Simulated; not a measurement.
Computed with an electronic-structure code on PBE0-D4/def2-TZVP structures; ΔE is electronic, products minus reactants. CCSD(T)/CBS is the MP2 limit (def2-TZVPP, def2-QZVPP) plus CCSD(T) − MP2 in def2-TZVPP, frozen cores. This one scheme is used for every species, atoms too. No spin–orbit coupling; open shells (•) take unrestricted orbitals. Spin–orbit coupling would lower the free atoms: a little for C, S; clearly for Ge; strongly for In. def2 core potentials past Kr. For Ge, In outer-core shells are correlated without core-valence functions, so the limit isn't a true one: a few kJ/mol of doubt a bond, and 10 to 20 or more in all where bonds break to atoms. Scalar relativity is left out up to krypton. Each species was taken in one conformer, which may not be the lowest.

Consider the atomization: `C[S][InH][Zn][CH2][GeH3]` → 2 C• + Ge• + 9 H• + In• + S• + Zn (atom).

| species | CCSD(T)/def2-TZVPP energy (Eh) |
| --- | --- |
| `C[S][InH][Zn][CH2][GeH3]` | -4522.59944 |
| C• | -37.78103 |
| Ge• | -2075.51616 |
| H• | -0.49981 |
| In• | -189.46228 |
| S• | -397.64674 |
| Zn (atom) | -1778.27005 |

(1) Work out ΔE.

Largest T1 diagnostic among the species: 0.017.

Answers

(1) ΔE = 9 × (-0.49981) + 2 × (-37.78103) + (-2075.51616) + (-189.46228) + (-397.64674) + (-1778.27005) − (-4522.59944) = 1.64386 Eh = +4316.0 kJ/mol. CCSD(T)/CBS gives +4418.7 kJ/mol.

From PBE to PBE0 (25 % exact exchange), in def2-TZVPP and without D4, ΔE moves by −22.9 kJ/mol: exact exchange takes away binding that semilocal exchange gives to molecules. At CCSD(T), def2-SVP lies −265.7 kJ/mol from the extrapolated value and def2-TZVPP −102.7 kJ/mol: correlation converges slowly with the basis, and small sets miss more of it in the bonded molecule than in its fragments. Leaving LDA and LC-ωPBE aside and taking each functional with its dispersion term where it has one, the values, not all of them listed here, spread over 146.1 kJ/mol, from BHLYP-D4 to ωB97X-V. LDA lies +619.8 kJ/mol from PBE without D4, its usual overbinding.

For atomizations the MP2-based limit and the directly extrapolated one differ by several kJ/mol either way, and by 10 to 25 for some Ge, Se and Sn compounds, so smaller differences from it don't rank the levels.

Wall-clock times of runs on species here (15 atoms): BHLYP-D4/def2-TZVPP single point, 22 s; LC-wPBE/def2-TZVPP single point, 22 s; PBE0-D4/def2-TZVPP single point, 23 s; wB97X-V/def2-TZVPP single point, 25 s; PBE0-D4/def2-TZVP relaxation, 3.2 min. They ran on one NVIDIA H100 GPU, with 2 threads of AMD EPYC 7R13. The hosts and some GPUs were shared, so the times are rough. The program was a development build.
